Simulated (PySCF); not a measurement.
C₂H₉B₂NO.
Z-matrix (Å and degrees, PBE0-D3(BJ)/def2-SVP geometry), rows numbered from 1:
```
B 
N   1  1.4141
B   2  1.4181  1  127.33
C   3  1.5726  2  118.56  1  -178.69
O   4  1.4018  3  110.70  2    -1.03
C   5  1.3919  4  114.42  3   178.34
H   1  1.2080  2  118.89  3    -0.90
H   1  1.2099  2  119.59  3   179.03
H   2  1.0197  1  118.95  3  -178.97
H   3  1.2084  2  120.27  1     1.02
H   4  1.1139  3  108.81  2   121.82
H   4  1.1133  3  109.49  2  -124.38
H   6  1.1086  5  111.94  4   -61.04
H   6  1.0995  5  108.17  4   179.52
H   6  1.1084  5  111.95  4    60.07
```

Level: B3LYP/def2-SVPD in PySCF, non-relativistic, on one gas-phase PBE0-D3(BJ)/def2-SVP geometry that isn't relaxed in the solvent. The solvent is an IEF-PCM continuum (Bondi radii, 1.10 Å for H, scaled by 1.2), and excitations are vertical TDDFT with non-equilibrium linear response and a frozen core. Specific hydrogen bonds and non-electrostatic terms are outside this model.

Gas-phase singlets (H = HOMO, L = LUMO):

```csv
state,E (eV),λ (nm),f,leading configurations
S1,5.490,226,0.010,H→L 99%
S2,6.038,205,0.001,H-1→L 92%
S3,6.439,193,0.000,H-2→L 90%
S4,6.775,183,0.024,H→L+1 98%
S5,7.155,173,0.367,"H-3→L 78%, H→L+2 18%"
```

Question: Give the list for chloroform (ε = 4.711), n² = 2.09.

Answer: 
```
state  E (eV)  λ (nm)      f  leading configurations  change by rank (eV)
   S1   5.350     232  0.013                 H→L 99%               -0.140
   S2   6.016     206  0.001               H-1→L 91%               -0.022
   S3   6.421     193  0.000               H-2→L 91%               -0.018
   S4   6.767     183  0.024               H→L+1 95%               -0.008
   S5   7.011     177  0.394    H-3→L 66%, H→L+2 30%               -0.144
```

Question: The ground-state energy changes by -0.072 eV from gas to chloroform. By how much does the total energy of gas-phase S1 change?

Answer: E(S1) = E(S0) + excitation energy, so it changes by -0.072 − 0.140 = -0.212 eV: it is lowered more than the ground state, which is what a red shift means. This is the vertical state, with the slow part of the continuum still set for S0.

Question: How do the frontier levels move from gas to chloroform?

Answer: 
| orbital | gas (eV) | solvent (eV) | change (eV) | Löwdin shares, gas | Löwdin shares, solvent |
| --- | --- | --- | --- | --- | --- |
| LUMO+2 | 0.46 | 0.48 | +0.02 | B3 26 %, N2 22 %, B1 19 %, H10 9 % | B3 28 %, N2 22 %, B1 18 %, H10 9 % |
| LUMO+1 | 0.27 | 0.42 | +0.15 | B3 24 %, C6 18 %, C4 12 %, B1 7 % | B3 28 %, C6 14 %, B1 13 %, C4 11 % |
| LUMO | -1.23 | -1.22 | +0.01 | B1 36 %, B3 24 %, N2 15 %, H8 7 % | B1 38 %, B3 22 %, N2 15 %, H8 7 % |
| HOMO | -7.51 | -7.36 | +0.15 | O5 59 %, C6 10 %, C4 10 %, H13 5 % | O5 59 %, C6 11 %, C4 10 %, H13 5 % |
| HOMO-1 | -8.52 | -8.45 | +0.07 | O5 19 %, C4 17 %, B1 16 %, B3 14 % | O5 23 %, C4 20 %, B3 16 %, B1 10 % |
| HOMO-2 | -8.98 | -8.99 | -0.01 | B1 23 %, H7 14 %, B3 13 %, N2 12 % | B1 25 %, H7 15 %, N2 14 %, B3 12 % |
| HOMO-3 | -9.08 | -9.05 | +0.03 | N2 60 %, B1 14 %, B3 13 %, H9 5 % | N2 58 %, B1 14 %, B3 12 %, H9 5 % |

The HOMO–LUMO gap goes from 6.28 to 6.13 eV.

The run took 31 s on an Arm Neoverse V1 with one thread (shared host), and the process peaked at 0.91 GiB of memory. This is the whole response run at B3LYP/def2-SVPD in chloroform, SCF included.
